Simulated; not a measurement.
The numbers below are computed, except where a source is named.
Q: Species: Cf52+. Configuration: [Kr] 4d10. Level of theory: scalar-relativistic Kohn-Sham, SCAN, spin-polarised, spherical densities, finite nucleus; meta-GGA in the generalised Kohn-Sham scheme; Fermi nuclear charge, rms radius 5.84 fm (estimated from 0.836 A^(1/3) + 0.57 fm) (a radial shooting solver on a logarithmic mesh with Libxc functionals). Some entries of the table are withheld. Estimate them.

orbital,occ.,eigenvalue (eV),<r> (bohr),<r^2> (bohr^2)
1s,2,-138220.8,0.01240,0.0002179
2s,2,-28627.06,0.05196,0.003225
2p,6,-23707.85,(1),0.002991
3s,2,-9280.546,0.1333,(2)
3p,6,-7921.476,0.1386,(3)
3d,10,(4),0.1264,0.01860
4s,2,-4089.453,0.2729,0.08385
4p,6,-3606.159,0.2900,0.09523
4d,10,(5),0.2903,(6)

A: 
(1) 2p <r> (bohr): 0.04935
(2) 3s <r^2> (bohr^2): 0.02037
(3) 3p <r^2> (bohr^2): 0.02230
(4) 3d eigenvalue (eV): -6869.378
(5) 4d eigenvalue (eV): -3188.117
(6) 4d <r^2> (bohr^2): 0.09643

Cost: the calculation behind this took 0.19 s of wall time on one thread (processor not recorded).
